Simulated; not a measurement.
Reaction (formal exchange of groups at the In–C bond): `C[CH](O)[InH][SH]` + CH₄ → `[CH3][InH][SH]` + `CCO`

Program: an electronic-structure code. Geometries: PBE0-D4/def2-TZVP. ΔE: electronic, gas phase. CCSD(T)/CBS is the MP2 limit (def2-TZVPP, def2-QZVPP) plus CCSD(T) − MP2 in def2-TZVPP, frozen cores. This one scheme is used for every species. Functionals use def2-TZVPP. B3LYP here is the variant with VWN-RPA as its local correlation; programs differ in this. Elements past krypton have def2 core potentials. For In outer-core shells are correlated without core-valence functions, which leaves a few kJ/mol of doubt a bond. Each species was taken in one conformer, which may not be the lowest.

`C[CH](O)[InH][SH]`:

Z-matrix (Å, degrees):
```
C
C 1 1.516
H 1 1.093 2 111.0
H 1 1.095 2 112.0 3 -120.1
H 1 1.096 2 110.4 3 120.0
O 2 1.416 1 112.3 3 -174.4
In 2 2.201 1 113.5 3 59.1
H 2 1.093 1 109.1 3 -58.7
H 6 0.961 2 108.6 1 -56.3
S 7 2.399 2 109.4 1 126.4
H 7 1.719 2 135.2 1 -51.6
H 10 1.345 7 91.7 2 9.1
```

CH₄:

Cartesian coordinates in Å:
```
C 0.000 0.000 0.000
H -0.387 0.021 1.018
H -0.828 0.069 -0.705
H 0.539 -0.933 -0.164
H 0.676 0.842 -0.149
```

`[CH3][InH][SH]`:

```xyz
8

C     0.280    1.229   -0.214
In    0.535   -0.897   -0.135
S    -1.313   -2.168    0.715
H     0.127    1.538   -1.250
H    -0.585    1.530    0.375
H     1.170    1.734    0.165
H     1.869   -1.873   -0.597
H    -2.084   -1.092    0.941
```

`CCO`:

```xyz
9

C    -0.540   -0.729    0.103
C     0.393    0.334   -0.434
O     0.360    1.527    0.323
H    -0.525   -1.617   -0.535
H    -1.564   -0.353    0.150
H    -0.244   -1.041    1.110
H     0.097    0.622   -1.445
H     1.418   -0.059   -0.498
H     0.605    1.316    1.227
```

```
             level  ΔE (kJ/mol)  difference from CCSD(T)/CBS
            PBE-D4         -6.1                          8.8
         r2SCAN-D4         -9.9                          5.0
           PBE0-D4        -14.5                          0.4
          B3LYP-D4        -10.8                          4.1
           ωB97X-V        -18.5                         -3.6
           ωB97M-V        -17.3                         -2.4
            B2PLYP        -17.6                         -2.7
               PBE        -10.7                          4.2
            r2SCAN        -11.3                          3.6
              PBE0        -18.7                         -3.8
             B3LYP        -18.2                         -3.3
     HF/def2-TZVPP        -37.6                        -22.7
    MP2/def2-TZVPP        -16.1                         -1.2
SCS-MP2/def2-TZVPP        -19.2                         -4.3
   CCSD/def2-TZVPP        -21.4                         -6.5
CCSD(T)/def2-TZVPP        -17.2                         -2.3
     HF/def2-QZVPP        -38.3                        -23.4
    MP2/def2-QZVPP        -15.0                         -0.1
SCS-MP2/def2-QZVPP        -18.4                         -3.5
      HF/CBS(def2)        -38.4                        -23.5
     MP2/CBS(def2)        -13.8                          1.1
    CCSD/CBS(def2)        -19.1                         -4.2
       CCSD(T)/CBS        -14.9                            0
```

Largest T1 diagnostic among the species: 0.014.

The D4 term adds +7.5 kJ/mol with B3LYP and +4.2 kJ/mol with PBE0; it sums over pairs of atoms, weighted by their polarisabilities, and B3LYP, whose exchange is more repulsive, gets the larger term. From PBE to PBE0 (25 % exact exchange), in def2-TZVPP and without D4, ΔE moves by −8.0 kJ/mol.

CCSD(T)/CBS has its own doubt, a few kJ/mol and more with outer-core shells, so smaller differences from it don't rank the levels.

Wall-clock times of runs on species here (5 to 12 atoms): PBE-D4/def2-TZVPP single point (4 runs), 0.3 to 3.3 s each on 2 threads, plus one NVIDIA H100 GPU for one of the runs; B3LYP-D4/def2-TZVPP single point (4 runs), 0.4 to 4.2 s each on 2 threads, plus one NVIDIA H100 GPU for one of the runs; wB97X-V/def2-TZVPP single point (4 runs), 0.75 to 7 s each on 2 threads, plus one NVIDIA H100 GPU for one of the runs; B97M-V/def2-TZVPP single point (3 runs), 1 to 8 s each on 2 threads; PBE0-D4/def2-TZVP relaxation (4 runs), 0.85 to 35 s each on 2 threads, plus one NVIDIA H100 GPU for one of the runs; PBE0-D4/def2-TZVP vibrational analysis (3 runs), 1.7 to 99 s each on 2 threads. The processor was AMD EPYC 7R13 (where recorded). Some hosts and some GPUs were shared, so the times are rough. The program was a development build.
